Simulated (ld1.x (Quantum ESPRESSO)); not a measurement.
## Building the ultrasoft potential for Ir (Z = 77) (LDA (PZ), scalar-relativistic).

- Element: Ir
- Generator: ld1.x (Quantum ESPRESSO) 7.5
- Type: ultrasoft
- Functional: LDA (PZ)
- Relativity: scalar-relativistic
- Frozen core: [Kr] 4d10
- Valence charge: 31
- Reference configuration: 4f14 5s2 5p6 5d7 6s0.5 6p0 (charge +1.5)
- Partial waves: 5s (bound): rcut 1.25, rcutus 1.45 bohr; 6s (bound): rcut 1.25, rcutus 1.45 bohr; 5p (bound): rcut 1.45, rcutus 1.90 bohr; 6p (bound, empty): rcut 1.45, rcutus 1.90 bohr; 5d (bound): rcut 2.30, rcutus 2.50 bohr; 5d channel at 1.5 Ry: rcut 2.30, rcutus 2.50 bohr; 4f (bound): rcut 0.60, rcutus 0.65 bohr; 4f channel at -4.55 Ry: rcut 0.60, rcutus 0.65 bohr
- Local potential: all-electron potential smoothed inside 1.65 bohr (lloc = -1)
- Core correction: none
- Augmentation charge: PSQ, inside the norm-conserving radii

All-electron outer shells of the reference configuration (LDA (PZ), scalar-relativistic, ld1.x):

```csv
shell,level (eV),outermost node (bohr),outermost maximum (bohr)
4p,-509.12,0.23,0.42
4d,-303.84,0.21,0.42
5s,-111.27,0.50,0.89
4f,-75.51,–,0.39
5p,-67.92,0.54,1.01
5d,-20.05,0.59,1.29
6s,-17.84,1.17,2.30
6p,-10.78,1.37,2.91
```

Task: Does this generation succeed?

Result: No. ld1.x (Quantum ESPRESSO) 7.5 stopped with "find_q: too many iterations": no Bessel wave vectors were found that match the logarithmic derivative at the chosen radius.

Time and hardware: the calculation behind this lasted 0.22 s of wall time on one thread (processor not recorded).
